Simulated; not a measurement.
`[SiH3][SiH2][SnH3]` + `SCBCl` → `ClB[CH2][SnH3]` + `[SiH3][SiH2]S`  (redistribution)

Isolated molecules relaxed with PBE0-D4/def2-TZVP; ΔE leaves out vibrations. CBS: MP2 limit from def2 TZ/QZ plus the TZ coupled-cluster correction, frozen cores. Functionals use def2-TZVPP. def2 core potentials past Kr. For Sn outer-core shells are correlated without core-valence functions, which leaves a few kJ/mol of doubt a bond. One conformer a species, not always the lowest.

Is it downhill or uphill in electronic energy at CCSD(T)/CBS, and by how much? (An estimate is asked.)

The program gave: Downhill: ΔE = -89.2 kJ/mol.

What do these levels give: r2SCAN-D4, PBE0-D4, ωB97X-V, PBE, r2SCAN, PBE0, HF/def2-TZVPP, SCS-MP2/def2-TZVPP, CCSD/def2-TZVPP, HF/def2-QZVPP, MP2/def2-QZVPP, SCS-MP2/def2-QZVPP? (Best estimate.)

The program gave: r2SCAN-D4 -86.1, PBE0-D4 -79.9, ωB97X-V -81.9, PBE -77.0, r2SCAN -85.9, PBE0 -78.6, HF/def2-TZVPP -82.8, SCS-MP2/def2-TZVPP -92.9, CCSD/def2-TZVPP -86.9, HF/def2-QZVPP -83.2, MP2/def2-QZVPP -97.3, SCS-MP2/def2-QZVPP -93.6 kJ/mol.

Largest T1 diagnostic among the species: 0.014.

In def2-TZVPP, CCSD(T) changes the Hartree–Fock value by −5.6 kJ/mol (the triples alone add −1.5 kJ/mol) and MP2 changes it by −13.8 kJ/mol.

Wall-clock times of runs on species here (8 to 11 atoms): PBE0-D4/def2-TZVPP single point (4 runs), 2.6 to 5 s each; PBE0-D4/def2-TZVP vibrational analysis (3 runs), 1.8 to 2.8 min each. They ran on 2 to 4 threads of Arm Neoverse V1 or Intel Xeon Platinum 8259CL (where recorded). Some hosts were shared, so the times are rough. The program was a development build.
